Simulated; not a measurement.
Start from `BN(C)CN` and change one atom or group to get `BN(C)C=C`.

PBE0-D4/def2-TZVP geometries, multiplicity 1. Each molecule was computed in one conformer, which needn't be the lowest.

```csv
property,`BN(C)CN`
size of the dipole moment (PBE/def2-TZVPP) / D,1.28
size of the dipole moment (B3LYP/def2-TZVPP) / D,1.18
LUMO energy (ωB97M-V/def2-TZVPP) / eV,1.78
HOMO energy (B3LYP/def2-TZVPP) / eV,-7.18
LUMO energy (PBE/def2-TZVPP) / eV,-0.82
HOMO–LUMO gap (B3LYP/def2-TZVPP) / eV,7.02
```

Problem. What does the change do to each property? (Best estimate.)

Solution. Computed: 
| property | `BN(C)C=C` | shift |
| --- | --- | --- |
| size of the dipole moment (PBE/def2-TZVPP) / D | 1.36 | 0.08 |
| size of the dipole moment (B3LYP/def2-TZVPP) / D | 1.22 | 0.04 |
| LUMO energy (ωB97M-V/def2-TZVPP) / eV | 1.32 | -0.46 |
| HOMO energy (B3LYP/def2-TZVPP) / eV | -6.58 | 0.60 |
| LUMO energy (PBE/def2-TZVPP) / eV | -1.48 | -0.66 |
| HOMO–LUMO gap (B3LYP/def2-TZVPP) / eV | 5.83 | -1.19 |

With PBE0 the HOMO rises by 0.65 eV and the LUMO falls by 0.61 eV, so the gap narrows by about 1.26 eV. PBE moves the HOMO by 0.18 eV and ωB97M-V by 0.88 eV. Dipoles are sizes alone; their direction can turn.

B3LYP here is the variant with VWN-RPA as its local correlation; programs differ in this.

Positive LUMOs are unbound, so they and the gaps depend on the basis.

Wall-clock times of runs on species here (13 to 14 atoms): PBE0-D4/def2-TZVPP single point (2 runs), 1.2 to 2.2 s each; B97M-V/def2-TZVPP single point, 5.5 s; wB97M-V/def2-TZVPP single point (2 runs), 4 to 7.5 s each; PBE0-D4/def2-TZVP relaxation (2 runs), 10 to 15 s each; PBE0-D4/def2-TZVP vibrational analysis, 2.3 min. They ran on 4 threads of AMD EPYC 9R45 or Intel Xeon Platinum 8488C. The hosts were shared, and the program was a development build.
